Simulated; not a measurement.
A set of 12 reactions (silylene extrusion), with CCSD(T)/CBS values in kJ/mol:

```csv
reaction,ΔE
`B[SiH](Cl)O[SiH3]` → `BO[SiH3]` + `[SiH]Cl`,154.0
`C=C(F)[SiH](O)F` → `C=CF` + `O[Si]F`,135.2
`O[SiH2][AsH2]` → `O[AsH2]` + `[SiH2]`,386.6
`C[SiH](F)[SiH2]F` → `F[SiH2]F` + `C[SiH]`,199.9
`[SiH3]OC[SiH2]S` → `CO[SiH3]` + `[SiH]S`,152.3
`C[SiH2]C1CC1` → `CC1CC1` + `[SiH2]`,273.6
`C[SiH](F)[SiH2]F` → `C[SiH](F)F` + `[SiH2]`,185.2
`CCC[SiH2]O` → `CCCO` + `[SiH2]`,400.8
`CO[SiH](N)Br` → `CO[Si]Br` + NH₃,194.9
`N[SiH2]C(=O)O` → `O=CO` + `N[SiH]`,148.3
`C#C[SiH2]F` → `C#C` + `F[SiH]`,246.5
`FC[SiH](S)Cl` → `CF` + `S[Si]Cl`,114.2
```

Program: an electronic-structure code. Geometries: PBE0-D4/def2-TZVP. ΔE: electronic, gas phase. CCSD(T)/CBS adds triple-zeta CCSD(T) − MP2 to the extrapolated MP2 energy (def2 sets, frozen cores). Small cases extrapolate CCSD(T) itself. DFT in def2-TZVPP. B3LYP here is the variant with VWN-RPA as its local correlation; programs differ in this. For As, Br outer-core shells are correlated without core-valence functions, which leaves a few kJ/mol of doubt a bond. Scalar relativity is left out up to krypton. One conformer a species, not always the lowest.

Q: Give the mean, mean absolute and largest difference (level minus CCSD(T)/CBS, kJ/mol) for: PBE-D4, r2SCAN-D4, B3LYP-D4, PBE0, B3LYP, HF/def2-TZVPP, MP2/def2-TZVPP, SCS-MP2/def2-TZVPP, CCSD/def2-TZVPP, CCSD(T)/def2-TZVPP, HF/def2-QZVPP, MP2/def2-QZVPP, SCS-MP2/def2-QZVPP, HF/CBS(def2). (Estimate.)

A: The calculation gave: 
```
             level   mean  mean absolute  largest
            PBE-D4   -4.2           10.1    -22.2
         r2SCAN-D4   15.2           15.2     22.5
          B3LYP-D4   -8.0            8.4    -15.2
              PBE0    0.1            5.3     13.7
             B3LYP  -22.0           22.0    -27.7
     HF/def2-TZVPP  -14.2           15.2    -27.3
    MP2/def2-TZVPP    9.9            9.9     18.9
SCS-MP2/def2-TZVPP   -0.7            2.5     -5.8
   CCSD/def2-TZVPP   -9.3            9.3    -14.8
CCSD(T)/def2-TZVPP   -7.2            7.2    -11.6
     HF/def2-QZVPP  -13.9           15.0    -26.4
    MP2/def2-QZVPP   14.1           14.1     25.3
SCS-MP2/def2-QZVPP    3.7            3.9      8.5
      HF/CBS(def2)  -13.9           14.9    -26.2
```

The largest T1 diagnostic in the set is 0.016, for `[SiH]S` (customary mark 0.02).

CCSD(T)/CBS is a level of theory with its own doubt, and the functionals carry their triple-zeta basis error, so these figures describe this set and don't rank the functionals.

Wall-clock times of runs on species here (3 to 15 atoms): PBE-D4/def2-TZVPP single point (32 runs), 0.3 to 5.5 s each on 2 to 4 threads; B3LYP-D4/def2-TZVPP single point (32 runs), 0.3 to 11 s each on 2 to 4 threads; r2SCAN-D4/def2-TZVPP single point (32 runs), 0.55 to 9 s each on 2 to 4 threads; PBE0-D4/def2-TZVP relaxation (32 runs), 1.3 s to 2.1 min each on 2 to 4 threads, plus one NVIDIA H100 GPU for one of the runs; CCSD(T)/def2-TZVPP single point (32 runs), 0.35 s to 10 min each on 2 to 4 threads, plus one NVIDIA H100 GPU for 2 of the runs; PBE0-D4/def2-TZVP vibrational analysis (27 runs), 0.9 s to 4.9 min each on 2 to 4 threads. They ran on various AMD EPYC and Arm Neoverse processors (where recorded). Some hosts and some GPUs were shared, and the program was a development build.
